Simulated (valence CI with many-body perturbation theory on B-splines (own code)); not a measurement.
# Energy levels of Cm⁸²⁺

Computed by valence CI with perturbative core correlation (CI+MBPT): four valence electrons over a frozen Dirac-Fock core [Ne], a basis of 11 s, 11 p, 10 d, 8 f, 5 g, 2 h functions for each j, with the one-electron correlation potential Σ1 (screened to all orders), the two-electron term Σ2, the three-electron term Σ3, Breit, model QED; selected single and double excitations, second order for the rest, scaled by the run's own slope (own B-spline code, finite nucleus).

No measured spectrum was set against this ion. As an estimate, large intervals hold to a few tenths of a per cent, small ones and those within an open d or f shell to about a per cent. Among the levels kept, up to 600 cm⁻¹ of a level comes from second order outside the variational space, and about a tenth of that is noise between levels of different J, which matters for small intervals.

Levels 1 to 45 of 165, with energies above the lowest level, (3s^2 3p1/2^2) J=0. "Leading %" is the weight of the configuration and term that name the level; weights of strongly mixed levels are sums over their largest components and can fall short. In the jj column 3d3/2^4 stands for four electrons in 3d with j = 3/2. Lifetimes count E1, E2, E3, M1 and M2 decay at the calculated energies, and are blank where another channel may lead or the interval is too uncertain; long ones can be off by a factor of two.

```csv
No.,Configuration,Term,J,E (× 10³ cm⁻¹),Leading %,Lifetime,Leading jj,g
1,3s2.3p2,3P,0,0.00,68,,3s^2 3p1/2^2 (100 %),
2,3s2.3p2,3P,1,10352,100,81.2 ps,3s^2 3p1/2 3p3/2 (100 %),1.479
3,3s2.3p2,1D,2,10448,66,1.34 ns,3s^2 3p1/2 3p3/2 (100 %),1.143
4,3s.3p3,3P°,2,12482,48,16.1 ps,3s 3p1/2^2 3p3/2 (97 %),1.477
5,3s.3p3,1P°,1,12738,23,198 fs,3s 3p1/2^2 3p3/2 (72 %),1.032
6,3s2.3p.3d,3F°,2,12823,74,43.8 ps,3s^2 3p1/2 3d3/2 (98 %),0.750
7,3s2.3p.3d,3D°,1,13401,37,18.0 fs,3s^2 3p1/2 3d3/2 (72 %),0.904
8,3s.3p2.3d,3D,1,15007,48,8.57 ps,3s 3p1/2^2 3d3/2 (100 %),0.459
9,3s.3p2.3d,3D,2,15096,30,8.66 ps,3s 3p1/2^2 3d3/2 (99 %),1.091
10,3s2.3p.3d,3P°,2,15228,47,765 fs,3s^2 3p1/2 3d5/2 (99 %),1.270
11,3s2.3p.3d,3F°,3,15255,47,978 fs,3s^2 3p1/2 3d5/2 (100 %),1.089
12,3s.3p2.3d,3D,3,17361,38,935 fs,3s 3p1/2^2 3d5/2 (100 %),1.319
13,3s.3p2.3d,3D,2,17525,26,880 fs,3s 3p1/2^2 3d5/2 (99 %),1.032
14,3s2.3p2,3P,2,20893,65,18.4 ps,3s^2 3p3/2^2 (99 %),1.306
15,3s2.3p2,1S,0,21121,67,23.6 ps,3s^2 3p3/2^2 (99 %),
16,3s.3p3,3D°,2,22698,49,184 fs,3s 3p1/2 3p3/2^2 (94 %),1.509
17,3s.3p3,3D°,3,22922,95,264 fs,3s 3p1/2 3p3/2^2 (95 %),1.298
18,3s.3p3,3P°,0,23013,78,176 fs,3s 3p1/2 3p3/2^2 (78 %),
19,3s.3p3,1D°,2,23156,47,86.3 fs,3s 3p1/2 3p3/2^2 (61 %),1.096
20,3s.3p3,3P°,1,23189,25,116 fs,3s 3p1/2 3p3/2^2 (70 %),1.236
21,3s.3p3,3P°,1,23353,34,27.2 fs,3s 3p1/2 3p3/2^2 (99 %),1.313
22,3s2.3p.3d,3F°,3,23604,48,42.0 fs,3s^2 3p3/2 3d3/2 (95 %),1.059
23,3s2.3p.3d,3P°,1,23725,38,20.0 fs,3s^2 3p3/2 3d3/2 (70 %),1.123
24,3s2.3p.3d,3P°,0,23727,78,25.8 fs,3s^2 3p3/2 3d3/2 (78 %),
25,3s2.3p.3d,3D°,2,23743,31,16.3 fs,3s^2 3p3/2 3d3/2 (56 %),1.045
26,3s.3p2.3d,5F,2,25042,35,840 fs,3s 3p1/2 3p3/2 3d3/2 (87 %),1.091
27,3s.3p2.3d,5D,0,25096,77,3.73 ps,3s 3p1/2 3p3/2 3d3/2 (97 %),
28,3s.3p2.3d,5D,1,25120,48,1.39 ps,3s 3p1/2 3p3/2 3d3/2 (100 %),1.089
29,3s.3p2.3d,5F,3,25186,40,1.23 ps,3s 3p1/2 3p3/2 3d3/2 (99 %),1.103
30,3p4,3P,2,25365,34,106 fs,3p1/2^2 3p3/2^2 (51 %),1.240
31,3s.3p2.3d,3G,4,25385,33,8.58 ps,3s 3p1/2 3p3/2 3d3/2 (99 %),1.123
32,3s2.3p.3d,3F°,4,25511,99,47.5 ps,3s^2 3p3/2 3d5/2 (99 %),1.227
33,3s.3p2.3d,3F,2,25524,50,82.0 fs,3s 3p1/2 3p3/2 3d3/2 (84 %),0.902
34,3p4,1S,0,25543,39,90.7 fs,3p1/2^2 3p3/2^2 (60 %),
35,3s.3p2.3d,3D,3,25632,29,37.7 fs,3s 3p1/2 3p3/2 3d3/2 (99 %),1.153
36,3s2.3p.3d,1D°,2,25633,44,1.09 ps,3s^2 3p3/2 3d5/2 (98 %),1.201
37,3s.3p2.3d,3P,1,25688,27,35.7 fs,3s 3p1/2 3p3/2 3d3/2 (99 %),1.493
38,3s.3p2.3d,3G,3,25718,35,34.2 fs,3s 3p1/2 3p3/2 3d3/2 (99 %),1.006
39,3s.3p2.3d,3D,1,25732,47,31.0 fs,3s 3p1/2 3p3/2 3d3/2 (99 %),0.903
40,3s.3p2.3d,3D,2,25763,19,23.1 fs,3s 3p1/2 3p3/2 3d3/2 (81 %),1.270
41,3s2.3p.3d,3D°,3,25848,67,457 fs,3s^2 3p3/2 3d5/2 (98 %),1.205
42,3s2.3p.3d,1P°,1,25977,61,615 fs,3s^2 3p3/2 3d5/2 (98 %),1.067
43,3s.3p2.3d,3F,2,26017,21,18.2 fs,3s 3p1/2 3p3/2 3d3/2 (56 %),0.970
44,3s.3p2.3d,3D,1,26060,37,17.0 fs,3s 3p1/2 3p3/2 3d3/2 (99 %),0.989
45,3s.3p2.3d,3P,0,26098,30,21.7 fs,3s^2 3d3/2^2 (35 %),
```

The ionisation energy to 3s2.3p 2P°_1/2 of the next ion comes out as 12744 eV (NIST: 12740 ± 170 eV (theoretical)). All 165 levels together are meant to be complete up to 40085 × 10³ cm⁻¹.

The run behind this took 87 s on one thread of Intel Xeon Platinum 8559C (Emerald Rapids). The host was shared with other jobs.
